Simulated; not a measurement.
aluminum atom (Al), doublet.

The input:
Input:
```yaml
crystal:
  periodic: [false, false, false]
  atoms:
    - {symbol: Al, position_ang: [0.00000000, 0.00000000, 0.00000000]}
basis:
  gaussian:
    orbitals: cc-pVTZ
magnetization: {spin_polarized: true, initial_magnetization: 1}
correlation: {method: mp2}
```

### Question
Estimate the MP2 correlation energy that MP2/cc-pVTZ returns for this input.

### Answer
-0.0359 Eh

### Question
What is the computed total energy (MP2/cc-pVTZ)?

### Answer
-241.9149 Eh

### Question
Estimate the SCF-reference <S^2> that MP2/cc-pVTZ returns for this input.

### Answer
0.770
